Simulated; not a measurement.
The structure below was handed to an optimiser as a first guess. CH6F2Si2 (intended: SMILES FC[Si@H](F)[SiH3]), positions of C2 and F4 exchanged.

```xyz
11

F     -1.6326     0.5489     1.4407
C     -0.8097    -2.1020    -0.2216
Si    -0.2941    -0.5406    -0.5945
F     -1.5217     0.6981     0.0716
Si     1.7068    -0.1765     0.3282
H     -1.1735     1.7252    -0.1617
H     -2.5111     0.5270    -0.4000
H     -0.1927    -0.3921    -2.0537
H      2.6735    -1.1510    -0.1987
H      2.1519     1.1864     0.0023
H      1.6032    -0.3234     1.7875
```
Charge 0, spin multiplicity 1.

### Question
Describe the outcome of relaxing it with PBE0/def2-TZVP, restricted.

### Answer
After 64 energy evaluations the energy has fallen by 2019.3 kJ/mol and it ends as a complex of CH5FSi2 + FH (closest contact F4···H6 1.9 Å), SMILES F.F/[SiH]=C/[SiH3]. Against the start: No longer counted as bonds: F1–F4 (1.38 → 2.77 Å), Si3–Si5 (2.23 → 3.03 Å). Newly counted as bonds: F1–H6 (2.04 → 0.93 Å), C2–Si5 (3.22 → 1.84 Å), C2–H7 (3.14 → 1.09 Å). The end point (Cs): very flat minimum (lowest mode 16 cm⁻¹; its symmetry is not resolved).

Final geometry:
```xyz
11

F     -3.4996     1.7244     0.5206
C      0.2635     0.1143     0.4043
Si    -0.5932    -0.3098    -0.9804
F     -2.1066     0.1363    -1.2767
Si     1.9949    -0.4822     0.5875
H     -3.1858     1.2010    -0.1747
H     -0.1934     0.7276     1.1755
H     -0.1491    -1.1229    -2.1200
H      2.3390    -1.2902    -0.6175
H      2.9646     0.6419     0.6904
H      2.1656    -1.3403     1.7912
```

Another start of this set ends 92.6 kJ/mol lower at this level (the intended structure, SMILES FC[Si@H](F)[SiH3]; C1). Distances between the pieces and their soft modes are only loosely converged. Bonds are judged by distance (1.2 times the sum of covalent radii, 1.32 for bridging hydrogen, 1.5 where pieces are held stiffly; atoms across a flat four-ring of two O, N, S or halogen bridges, and doubly bridged s-block atoms, are not joined).
